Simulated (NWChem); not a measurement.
```json
[
 {"": "A", "SMILES": "F[SiH](F)S", "formula": "SiH2SF2", "geometry optimised at": "B3LYP/6-31G* (spherical d)"},
 {"": "B", "SMILES": "[NH]=[Zr]([OH])[Cl]", "formula": "ZrNH2OCl", "geometry optimised at": "PBE0/def2-SVP"},
 {"": "C", "SMILES": "C[O][InH][OH]", "formula": "CH5InO2", "geometry optimised at": "PBE-D3(BJ)/def2-SVP"},
 {"": "D", "SMILES": "O=[CH][GeH2][Cl]", "formula": "CH3ClGeO", "geometry optimised at": "PBE0/def2-SVP"}
]
```

Question: Rank by dipole moment, lowest first, as NWChem gives it at B3LYP/def2-SVP; def2 core potentials past Kr. Flexible species stand in one conformer each, which need not be the lowest.

Answer: D (0.36 D), A (1.95 D), C (2.55 D), B (3.58 D)
